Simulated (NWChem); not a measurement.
|  | SMILES | formula | geometry optimised at |
|---|---|---|---|
| A | OCCO[SiH3] | C2H8O2Si | B3LYP/6-31G* (spherical d) |
| B | OC[C@@H](O)[SiH3] | C2H8O2Si | B3LYP/6-31G* (spherical d) |
| C | O[SiH2]CCO | C2H8O2Si | B3LYP/6-31G* (spherical d) |
| D | C[Si@H](O)CO | C2H8O2Si | B3LYP/6-31G* (spherical d) |

Problem. Rank by dipole moment, lowest first, as NWChem gives it at BLYP/def2-SVP. Flexible species stand in one conformer each, which need not be the lowest.

Solution. C (0.98 D), A (1.45 D), B (2.03 D), D (2.47 D)
